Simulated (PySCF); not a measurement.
Compound: OsCp(CO)2(PH2), C7H7O2OsP (singlet state).
Structure used (PBE0-D3(BJ)/def2-SVP), in Å, numbered top down from 1:
```xyz
18
C7H7O2OsP angstrom
Os     0.123    0.150   -0.437
C      0.719   -0.605    1.649
C     -0.677   -0.825    1.497
C     -1.321    0.432    1.325
C     -0.307    1.446    1.381
C      0.949    0.811    1.583
H      1.473   -1.372    1.813
H     -1.170   -1.796    1.472
H     -2.390    0.593    1.202
H     -0.472    2.520    1.300
H      1.910    1.310    1.690
C      1.673   -0.163   -1.436
O      2.642   -0.366   -2.021
C     -0.500    1.292   -1.785
O     -0.895    2.015   -2.586
P     -0.939   -1.709   -1.625
H     -1.066   -1.203   -2.958
H      0.192   -2.512   -1.986
```

Computed with PySCF 2.14.0, density-fitted response routines, TDDFT CAM-B3LYP/def2-SVPD, vertical, gas phase, core orbitals frozen in the response, def2 core potentials past Kr. Spin–orbit coupling is left out.

Ground-to-excited transition dipoles (e·a0, same axes as the geometry; the sign carries no meaning), for the states with f of 0.002 or more among the lowest 7:

| state | E (eV) | μx | μy | μz |
| --- | --- | --- | --- | --- |
| S1 | 4.461 | -0.323 | -0.413 | -0.201 |
| S2 | 4.526 | 0.092 | 0.159 | -0.022 |
| S3 | 4.615 | -0.128 | -0.150 | -0.084 |
| S4 | 4.899 | 0.080 | 0.037 | 0.231 |
| S5 | 5.047 | 0.026 | -0.024 | -0.247 |
| S6 | 5.237 | 0.296 | 0.591 | 0.565 |
| S7 | 5.345 | 0.033 | 0.214 | 0.447 |

Work out the oscillator strengths.

f = (2/3) ΔE |μ|² with ΔE in hartree (27.2114 eV).

| state | \|μ\|² (au) | \|μ\| (D) | f |
| --- | --- | --- | --- |
| S1 | 0.315 | 1.43 | 0.034 |
| S2 | 0.034 | 0.47 | 0.004 |
| S3 | 0.046 | 0.55 | 0.005 |
| S4 | 0.061 | 0.63 | 0.007 |
| S5 | 0.062 | 0.63 | 0.008 |
| S6 | 0.757 | 2.21 | 0.097 |
| S7 | 0.246 | 1.26 | 0.032 |

Which bond between heavy atoms lies closest to the direction of the S6 transition dipole?

Os1–P16, at 12° from it; next Os1–C6 at 26°.

What angle do the transition dipoles of S1 and S7 make?

|cos θ| = |μa·μb| / (|μa| |μb|) = 0.68, so θ ≈ 47° (taken between 0 and 90°, since the signs are arbitrary).

What peak molar absorption coefficient would the strongest computed level give as a lone Gaussian band 0.5 eV wide at half height?

ε(max) = 2.175×10⁸ f / FWHM, with the width in cm⁻¹. S6: 2.175×10⁸ × 0.0971 / 4033 ≈ 5200 L mol⁻¹ cm⁻¹.

Time and hardware: the TDDFT CAM-B3LYP/def2-SVPD run behind this (18 atoms in its input) took 6.1 min on one thread of Intel Xeon at 2.5 GHz, with a peak memory of 1.9 GiB. The host was shared with other jobs, which can slow a run.
